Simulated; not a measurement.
**C3HF3N2S: where a starting geometry ends**

The starting geometry of this gas-phase singlet was optimised with GFN2-xTB; its bonds are those of `FC(F)(F)c1csnn1`.

```yaml
atoms:
  - { symbol: C, position_ang: [-0.2387, 0.8578, -2.5819] }
  - { symbol: C, position_ang: [0.4928, 1.0869, -1.2968] }
  - { symbol: C, position_ang: [-0.0785, 1.2977, -0.0614] }
  - { symbol: F, position_ang: [0.0523, -0.3266, -3.1316] }
  - { symbol: F, position_ang: [0.0327, 1.7935, -3.4982] }
  - { symbol: F, position_ang: [-1.5689, 0.8784, -2.3912] }
  - { symbol: N, position_ang: [2.3233, 1.3066, -0.1287] }
  - { symbol: N, position_ang: [1.8380, 1.1045, -1.2633] }
  - { symbol: S, position_ang: [1.1848, 1.5034, 1.0567] }
  - { symbol: H, position_ang: [-1.1157, 1.3340, 0.1994] }
```

Problem. Where would you expect an optimisation with PBE-D3(BJ)/def2-SVP to take it?

Solution. It keeps its bonds, and is `FC(F)(F)c1csnn1`.

The energy falls by 0.21 eV over 10 steps:

| step | E − E(last) (eV) |
| --- | --- |
| 1 | 0.214 |
| 2 | 0.072 |
| 3 | 0.023 |
| 4 | 0.009 |
| 5 | 0.002 |
| 6 | 0.002 |
| 7 | 0.001 |
| 8 | 0.000 |
| 9 | 0.000 |
| 10 | 0.000 |

Final geometry (Å):

```xyz
10

C    -0.2513    0.8565   -2.5891
C     0.4906    1.0877   -1.2965
C    -0.0827    1.2988   -0.0512
F     0.0588   -0.3396   -3.1283
F     0.0402    1.8055   -3.5014
F    -1.5877    0.8832   -2.3687
N     2.4098    1.3019   -0.1623
N     1.8599    1.1024   -1.2828
S     1.1400    1.5112    1.1088
H    -1.1555    1.3284    0.1745
```

No frequencies were run, so the end isn't proven a minimum. Run with an electronic-structure code, 6.6 s on 4 threads of Intel(R) Xeon(R) 6975P-C (Granite Rapids), on a shared host.
